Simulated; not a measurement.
Consider the isomerisation: `B[O][AlH][CH3]` → `OC[BH][AlH2]`.

Program: an electronic-structure code. Geometries: PBE0-D4/def2-TZVP. ΔE: electronic, gas phase. CCSD(T)/CBS is the MP2 limit (def2-TZVPP, def2-QZVPP) plus CCSD(T) − MP2 in def2-TZVPP, frozen cores. DFT in def2-TZVPP. B3LYP here is the variant with VWN-RPA as its local correlation; programs differ in this. HSE06 is defined as in plane-wave codes. Each species was taken in one conformer, which may not be the lowest.

`B[O][AlH][CH3]`:

Cartesian coordinates in Å:
```
B -0.176 -0.810 2.272
O 0.226 -0.543 1.032
Al 0.739 -0.204 -0.543
C -0.385 0.893 -1.681
H 0.133 -0.070 3.172
H -0.847 -1.789 2.484
H 2.129 -0.828 -0.959
H -1.310 1.196 -1.185
H -0.652 0.358 -2.598
H 0.143 1.799 -1.994
```

`OC[BH][AlH2]`:

Z-matrix (Å, degrees):
```
C
B 1 1.553
O 1 1.414 2 114.4
H 1 1.107 2 107.2 3 124.3
H 1 1.107 2 107.4 3 -124.5
Al 2 2.126 1 125.0 3 179.8
H 2 1.203 1 116.7 3 -0.2
H 3 0.960 1 108.9 2 -180.0
H 6 1.595 2 121.3 1 91.0
H 6 1.595 2 121.3 1 -91.5
```

```csv
level,ΔE (kcal/mol),difference from CCSD(T)/CBS
LDA (SPW92),94.8,-5.4
PBE-D4,94.0,-6.2
revPBE-D4,92.7,-7.5
BLYP-D4,99.0,-1.2
r2SCAN-D4,100.2,0.0
B97M-V,98.5,-1.7
PBE0-D4,95.6,-4.6
B3LYP-D4,100.2,0.0
r2SCANh-D4,100.4,0.2
r2SCAN0-D4,100.6,0.4
HSE06-D4,95.6,-4.6
BHLYP-D4,102.1,1.9
ωB97X-V,97.7,-2.5
B2PLYP,102.3,2.1
PBE-QIDH,99.8,-0.4
PBE,94.1,-6.1
revPBE,93.4,-6.8
BLYP,99.2,-1.0
r2SCAN,100.2,0.0
B3LYP,100.3,0.1
r2SCANh,100.4,0.2
r2SCAN0,100.6,0.4
HSE06,95.6,-4.6
BHLYP,102.1,1.9
CAM-B3LYP,101.5,1.3
RPA@PBE/def2-TZVPP,97.5,-2.7
HF/def2-SVP,101.5,1.3
MP2/def2-SVP,105.7,5.5
CCSD/def2-SVP,101.1,0.9
CCSD(T)/def2-SVP,101.1,0.9
HF/def2-TZVPP,101.9,1.7
SCS-MP2/def2-TZVPP,102.9,2.7
CCSD/def2-TZVPP,100.1,-0.1
CCSD(T)/def2-TZVPP,100.0,-0.2
HF/def2-QZVPP,102.3,2.1
MP2/def2-QZVPP,104.7,4.5
SCS-MP2/def2-QZVPP,103.2,3.0
HF/CBS(def2),102.4,2.2
MP2/CBS(def2),104.6,4.4
CCSD/CBS(def2),100.3,0.1
CCSD(T)/CBS,100.2,0
```

What do rigid-rotor, harmonic-oscillator terms from PBE0-D4/def2-TZVP frequencies (298.15 K, 1 bar) make of the CCSD(T)/CBS value? (Estimate.)

The calculation gave: ΔZPE = -1.0 kcal/mol, ΔH = +99.0 kcal/mol, ΔS = -12 J/(mol·K), ΔG = +99.9 kcal/mol. Modes under 50 cm⁻¹ make the entropy rough.

Largest T1 diagnostic among the species: 0.013.

From PBE to PBE0 (25 % exact exchange), in def2-TZVPP and without D4, ΔE moves by +1.6 kcal/mol. At CCSD(T), def2-SVP lies +0.9 kcal/mol from the extrapolated value and def2-TZVPP −0.2 kcal/mol. Leaving LDA and LC-ωPBE aside and taking each functional with its dispersion term where it has one, the values spread over 9.6 kcal/mol, from revPBE-D4 to B2PLYP. LDA lies +0.8 kcal/mol from PBE without D4.

CCSD(T)/CBS has its own doubt, a few kJ/mol and more with outer-core shells, so smaller differences from it don't rank the levels.

Wall-clock times of runs on species here (10 atoms): revPBE-D4/def2-TZVPP single point (2 runs), 2.5 to 2.6 s each; LC-wPBE/def2-TZVPP single point (2 runs), 3.2 to 3.3 s each; BHLYP-D4/def2-TZVPP single point (2 runs), 3.5 s each; r2SCAN-D4/def2-TZVPP single point (2 runs), 6.5 s each; MP2/def2-QZVPP single point (2 runs), 22 to 26 s each; PBE0-D4/def2-TZVP vibrational analysis (2 runs), 2.2 to 2.5 min each. They ran on 2 threads of Arm Neoverse V1 or Arm Neoverse V2. The hosts were shared, so the times are rough. The program was a development build.
